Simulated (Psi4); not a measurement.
CH3Si, charge +1, singlet, at a GFN2-xTB geometry (a state made from the parent by changing its charge), atoms displaced at random by about 0.08 Å a coordinate; PBE/STO-3G, gradient in Psi4.

Input for Psi4:
```
memory 2 GB

molecule {
1 1
C    -1.10776509   -0.03360781   -0.04139290
Si    0.72472046    0.09321002    0.04176363
H    -1.36785306   -0.64780486   -0.94760463
H    -1.49036631    0.94502775   -0.19295508
H    -1.43355517   -0.42985130    1.04937732
symmetry c1
no_reorient
no_com
}

set {
  basis sto-3g
}

gradient('pbe')
print_variables()
```

Task: Predict the main parts of the log of this Psi4 run.

Result: 
```
gradient() will perform analytic gradient computation.

   => Loading Basis Set <=

    Name: STO-3G
    Role: ORBITAL
    Keyword: BASIS

         ---------------------------------------------------------
                                   SCF
               by Justin Turney, Rob Parrish, Andy Simmonett
                          and Daniel G. A. Smith
                              RKS Reference
         ---------------------------------------------------------

  ==> Geometry <==

    Molecular point group: c1
    Full point group: C1

    Geometry (in Angstrom), charge = 1, multiplicity = 1:

       Center              X                  Y                   Z               Mass
    ------------   -----------------  -----------------  -----------------  -----------------
         C           -1.107765090000    -0.033607810000    -0.041392900000    12.000000000000
         SI           0.724720460000     0.093210020000     0.041763630000    27.976926534650
         H           -1.367853060000    -0.647804860000    -0.947604630000     1.007825032230
         H           -1.490366310000     0.945027750000    -0.192955080000     1.007825032230
         H           -1.433555170000    -0.429851300000     1.049377320000     1.007825032230

  Running in c1 symmetry.

  Rotational constants: A =      4.62009  B =      0.45019  C =      0.44467 [cm^-1]
  Rotational constants: A = 138506.77334  B =  13496.20760  C =  13330.82466 [MHz]
  Nuclear repulsion =   42.662031743588180

  Charge       = 1
  Multiplicity = 1
  Electrons    = 22
  Nalpha       = 11
  Nbeta        = 11

  ==> Algorithm <==

  SCF Algorithm Type is DF.
  DIIS enabled.
  MOM disabled.
  Fractional occupation disabled.
  Guess Type is SAD.
  Energy threshold   = 1.00e-08
  Density threshold  = 1.00e-08
  Integral threshold = 1.00e-12

  ==> Primary Basis <==

  Basis Set: STO-3G
    Blend: STO-3G
    Number of shells: 11
    Number of basis functions: 17
    Number of Cartesian functions: 17
    Spherical Harmonics?: true
    Max angular momentum: 1

  ==> DFT Potential <==

   => LibXC <=

    Version 7.1.2
    S. Lehtola, C. Steigemann, M. J. T. Oliveira, and M. A. L. Marques,  SoftwareX 7, 1–5 (2018) (10.1016/j.softx.2017.11.002)

   => Composite Functional: PBE <=

    PBE GGA Exchange-Correlation Functional

    J.P. Perdew et. al., Phys. Rev. Lett., 77(18), 3865-3868, 1996

    Deriv               =              1
    GGA                 =           TRUE
    Meta                =          FALSE

    Exchange Hybrid     =          FALSE
    MP2 Hybrid          =          FALSE

   => Exchange Functionals <=

    1.0000     XC_GGA_X_PBE

   => Correlation Functionals <=

    1.0000     XC_GGA_C_PBE

   => LibXC Density Thresholds  <==

    XC_GGA_C_PBE:  1.00E-12
    XC_GGA_X_PBE:  1.00E-15

   => Molecular Quadrature <=

    Radial Scheme          =       TREUTLER
    Pruning Scheme         =           NONE
    Nuclear Scheme         =       TREUTLER

    Blocking Scheme        =         OCTREE
    BS radius alpha        =              1
    Pruning alpha          =              1
    Radial Points          =             75
    Spherical Points       =            302
    Total Points           =         106525
    Total Blocks           =            859
    Max Points             =            256
    Max Functions          =             17
    Weights Tolerance      =       1.00E-15

   => Loading Basis Set <=

    Name: (STO-3G AUX)
    Role: JKFIT
    Keyword: DF_BASIS_SCF

  ==> Integral Setup <==

  SCF_SUBTYPE=INCORE selected. In-core MEM_DF algorithm will be used.
  Using in-core AOs.

  ==> MemDFJK: Density-Fitted J/K Matrices <==

    J tasked:                   Yes
    K tasked:                    No
    wK tasked:                   No
    Algorithm:                 Core
    Schwarz Cutoff:           1E-12
    Mask sparsity (%):       0.6920
    Fitting Condition:        1E-10

   => Auxiliary Basis Set <=

  Basis Set: (STO-3G AUX)
    Blend: DEF2-UNIVERSAL-JKFIT
    Number of shells: 81
    Number of basis functions: 257
    Number of Cartesian functions: 304
    Spherical Harmonics?: true
    Max angular momentum: 4

  Minimum eigenvalue in the overlap matrix is 2.4382724343E-01.
  Reciprocal condition number of the overlap matrix is 1.0813744478E-01.
    Using symmetric orthogonalization.

  ==> Pre-Iterations <==

  SCF Guess: Superposition of Atomic Densities via on-the-fly atomic UHF (no occupation information).

   -------------------------
    Irrep   Nso     Nmo
   -------------------------
     A         17      17
   -------------------------
    Total      17      17
   -------------------------

  ==> Iterations <==

                           Total Energy        Delta E     RMS |[F,P]|

   @DF-RKS iter SAD:  -324.17883977900004   -3.24179e+02   0.00000e+00
   @DF-RKS iter   1:  -325.02814840969955   -8.49309e-01   1.06513e-02 DIIS/ADIIS
   @DF-RKS iter   2:  -324.98624595672896    4.19025e-02   1.76651e-02 DIIS/ADIIS
   @DF-RKS iter   3:  -325.06109545095802   -7.48495e-02   2.22530e-03 DIIS/ADIIS
   @DF-RKS iter   4:  -325.06190608574616   -8.10635e-04   6.32069e-04 DIIS/ADIIS
   @DF-RKS iter   5:  -325.06199133970546   -8.52540e-05   6.61711e-05 DIIS
   @DF-RKS iter   6:  -325.06199275695883   -1.41725e-06   8.40257e-06 DIIS
   @DF-RKS iter   7:  -325.06199277932814   -2.23693e-08   1.44872e-06 DIIS
   @DF-RKS iter   8:  -325.06199278032773   -9.99592e-10   3.61716e-07 DIIS
   @DF-RKS iter   9:  -325.06199278040816   -8.04334e-11   3.11545e-08 DIIS
   @DF-RKS iter  10:  -325.06199278040845   -2.84217e-13   2.60325e-09 DIIS
  Energy and wave function converged.

  ==> Post-Iterations <==

   Electrons on quadrature grid:
      Ntotal   =   21.9999956381 ; deviation = -4.362e-06

    Orbital Energies [Eh]
    ---------------------

    Doubly Occupied:

[...]
    Virtual:

[...]
    Final Occupation by Irrep:
              A
    DOCC [    11 ]
    NA   [    11 ]
    NB   [    11 ]

  @DF-RKS Final Energy:  -325.06199278040845

   => Energetics <=

    Nuclear Repulsion Energy =             42.6620317435881802
    One-Electron Energy =                -528.5314221021749290
    Two-Electron Energy =                 187.6626618596248477
    DFT Exchange-Correlation Energy =     -26.8552642814465052
    Empirical Dispersion Energy =           0.0000000000000000
    VV10 Nonlocal Energy =                  0.0000000000000000
    Total Energy =                       -325.0619927804084455

Computation Completed

Properties will be evaluated at   0.000000,   0.000000,   0.000000 [a0]

Properties computed using the SCF density matrix

 Multipole Moments:

 ------------------------------------------------------------------------------------
     Multipole            Electronic (a.u.)      Nuclear  (a.u.)        Total (a.u.)
 ------------------------------------------------------------------------------------

 L = 1.  Multiply by 2.5417464519 to convert [e a0] to [Debye]
 Dipole X            :          1.9235322           -1.4971896            0.4263426
 Dipole Y            :         -1.7163534            1.8342910            0.1179376
 Dipole Z            :         -0.4092814            0.4632683            0.0539869
 Magnitude           :                                                    0.4456365

 ------------------------------------------------------------------------------------

         ------------------------------------------------------------
                                   SCF GRAD
                          Rob Parrish, Justin Turney,
                       Andy Simmonett, and Alex Sokolov
         ------------------------------------------------------------

  ==> Geometry <==

    Molecular point group: c1
    Full point group: C1

    Geometry (in Angstrom), charge = 1, multiplicity = 1:

       Center              X                  Y                   Z               Mass
    ------------   -----------------  -----------------  -----------------  -----------------
         C           -1.107765090000    -0.033607810000    -0.041392900000    12.000000000000
         SI           0.724720460000     0.093210020000     0.041763630000    27.976926534650
         H           -1.367853060000    -0.647804860000    -0.947604630000     1.007825032230
         H           -1.490366310000     0.945027750000    -0.192955080000     1.007825032230
         H           -1.433555170000    -0.429851300000     1.049377320000     1.007825032230

  Nuclear repulsion =   42.662031743588180

  ==> Basis Set <==

  Basis Set: STO-3G
    Blend: STO-3G
    Number of shells: 11
    Number of basis functions: 17
    Number of Cartesian functions: 17
    Spherical Harmonics?: true
    Max angular momentum: 1

  ==> DFJKGrad: Density-Fitted SCF Gradients <==

    Gradient:                    1
    J tasked:                  Yes
    K tasked:                   No
    wK tasked:                  No
    Integrals threads:           1
    Schwarz Cutoff:          1E-12
    Fitting Condition:       1E-10

   => Auxiliary Basis Set <=

  Basis Set: (STO-3G AUX)
    Blend: DEF2-UNIVERSAL-JKFIT
    Number of shells: 81
    Number of basis functions: 257
    Number of Cartesian functions: 304
    Spherical Harmonics?: true
    Max angular momentum: 4

  ==> DFT Potential <==

   => LibXC <=

    Version 7.1.2
    S. Lehtola, C. Steigemann, M. J. T. Oliveira, and M. A. L. Marques,  SoftwareX 7, 1–5 (2018) (10.1016/j.softx.2017.11.002)

   => Composite Functional: PBE <=

    PBE GGA Exchange-Correlation Functional

    J.P. Perdew et. al., Phys. Rev. Lett., 77(18), 3865-3868, 1996

    Deriv               =              1
    GGA                 =           TRUE
    Meta                =          FALSE

    Exchange Hybrid     =          FALSE
    MP2 Hybrid          =          FALSE

   => Exchange Functionals <=

    1.0000     XC_GGA_X_PBE

   => Correlation Functionals <=

    1.0000     XC_GGA_C_PBE

   => LibXC Density Thresholds  <==

    XC_GGA_C_PBE:  1.00E-12
    XC_GGA_X_PBE:  1.00E-15

   => Molecular Quadrature <=

    Radial Scheme          =       TREUTLER
    Pruning Scheme         =           NONE
    Nuclear Scheme         =       TREUTLER

    Blocking Scheme        =         OCTREE
    BS radius alpha        =              1
    Pruning alpha          =              1
    Radial Points          =             75
    Spherical Points       =            302
    Total Points           =         106525
    Total Blocks           =            859
    Max Points             =            256
    Max Functions          =             17
    Weights Tolerance      =       1.00E-15

  -Total Gradient:
     Atom            X                  Y                   Z
    ------   -----------------  -----------------  -----------------
       1       -0.020861221597     0.044657011844    -0.039564996988
       2       -0.007787322788     0.000123155665    -0.000459102539
       3        0.008647349218     0.003897395090    -0.016136533225
       4        0.022916921291    -0.038840113416     0.002937629235
       5       -0.002892697359    -0.009834434210     0.053226686795

  Variable Map:
  ----------------------------------------------------------------------------
[...]
  Array Variable Map:
  ----------------------------------------------------------------------------
[...]
[...]
```
